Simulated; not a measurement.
Program: an electronic-structure code.

Input file:

```yaml
crystal:
  periodic: [false, false, false]
  atoms:
    - { symbol: C, position_ang: [-0.703116, 2.049749, -0.38048] }
    - { symbol: Si, position_ang: [0.323862, 0.72699, -0.142729] }
    - { symbol: C, position_ang: [1.074687, -0.75658, 0.133896] }
    - { symbol: Mg, position_ang: [-0.002781, -2.458156, 0.466658] }
    - { symbol: H, position_ang: [-1.005699, 2.359825, -1.382821] }
    - { symbol: H, position_ang: [-0.975095, 2.709299, 0.446024] }
    - { symbol: H, position_ang: [2.172509, -0.763049, 0.119475] }
    - { symbol: H, position_ang: [-0.884357, -3.868068, 0.739977] }
basis:
  gaussian: { orbitals: def2-SVP }
hamiltonian:
  xc: cam_b3lyp
  dispersion: d4
neb:
  order_check: false
  images: 4
  f_tol: 0.03
  max_iterations: 8
  climbing: false
  final_atoms:
    - { symbol: H, position_ang: [-1.42563599, -3.65925019, 0.70706189] }
    - { symbol: H, position_ang: [2.83816198, 0.9776783, -0.21189183] }
    - { symbol: H, position_ang: [-0.85869133, 1.43433201, -1.1825635] }
    - { symbol: H, position_ang: [-0.84054875, 1.76764762, 0.59636254] }
    - { symbol: Mg, position_ang: [-0.79065915, -2.12291152, 0.40923607] }
    - { symbol: C, position_ang: [0.04337886, -0.30694998, 0.05580951] }
    - { symbol: Si, position_ang: [1.39305497, 0.69046957, -0.14744985] }
    - { symbol: C, position_ang: [-0.35905058, 1.21899419, -0.22656483] }
  initial_path: idpp
```

Launched with:

```bash
$ dft run input.yaml --threads 2 --pin off --max-ram 3072MiB --backend cpu --events-out ev --progress --plain --runs-dir out
```

Problem. What does the program answer?

Solution. The program refused the input.

```
Error: 8 input errors — fix all and re-run
  1. invalid value for `neb.final_atoms`: atom 0 is H but atom 0 of crystal.atoms is C — the final endpoint must list the same atoms in the same order
  2. invalid value for `neb.final_atoms`: atom 1 is H but atom 1 of crystal.atoms is Si — the final endpoint must list the same atoms in the same order
  3. invalid value for `neb.final_atoms`: atom 2 is H but atom 2 of crystal.atoms is C — the final endpoint must list the same atoms in the same order
  4. invalid value for `neb.final_atoms`: atom 3 is H but atom 3 of crystal.atoms is Mg — the final endpoint must list the same atoms in the same order
  5. invalid value for `neb.final_atoms`: atom 4 is Mg but atom 4 of crystal.atoms is H — the final endpoint must list the same atoms in the same order
  6. invalid value for `neb.final_atoms`: atom 5 is C but atom 5 of crystal.atoms is H — the final endpoint must list the same atoms in the same order
  7. invalid value for `neb.final_atoms`: atom 6 is Si but atom 6 of crystal.atoms is H — the final endpoint must list the same atoms in the same order
  8. invalid value for `neb.final_atoms`: atom 7 is C but atom 7 of crystal.atoms is H — the final endpoint must list the same atoms in the same order
```

Run time: the CAM-B3LYP-D4/def2-SVP path search behind this (8 atoms in its input) lasted 0.03 s of wall time on 2 threads of Intel Xeon Platinum 8488C (Sapphire Rapids). The host was shared, and the program was a development build.
